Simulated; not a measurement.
Calculated with an electronic-structure code (gas phase, PBE0-D4/def2-TZVP geometries, no zero-point term in ΔE). CCSD(T)/CBS adds triple-zeta CCSD(T) − MP2 to the extrapolated MP2 energy (def2 sets, frozen cores). DFT in def2-TZVPP. For Ge outer-core shells are correlated without core-valence functions, which leaves a few kJ/mol of doubt a bond. Scalar relativity is left out up to krypton. Each species was taken in one conformer, which may not be the lowest.

`[F][Ge][F]` + `CC(O)O` → `[CH3][Ge][F]` + `OC(O)F`  (formal exchange of groups at a Ge–F bond)

```tsv
level	ΔE (kJ/mol)
r2SCANh-D4	143.2
PBE	143.7
```

Q: What does CCSD(T)/CBS give? (An estimate is asked.)

A: Computed: +149.5 kJ/mol. The listed levels differ from it by -6.3, -5.8 kJ/mol.

Largest T1 diagnostic among the species: 0.015.

From r2SCAN to r2SCAN0 (25 % exact exchange), in def2-TZVPP and without D4, ΔE moves by −3.7 kJ/mol. Leaving LDA and LC-ωPBE aside and taking each functional with its dispersion term where it has one, the values, not all of them listed here, spread over 13.1 kJ/mol, from HSE06-D4 to BLYP-D4. LDA lies −4.1 kJ/mol from PBE without D4.

CCSD(T)/CBS has its own doubt, a few kJ/mol and more with outer-core shells, so smaller differences from it don't rank the levels.

Wall times of runs on species here (3 to 10 atoms): HSE06-D4/def2-TZVPP single point (2 runs), 0.6 to 1.6 s each; PBE0-D4/def2-TZVP vibrational analysis (4 runs), 3.8 s to 2 min each. They ran on 2 threads of Arm Neoverse V1 (where recorded). Some hosts were shared with other jobs. The program was a development build.
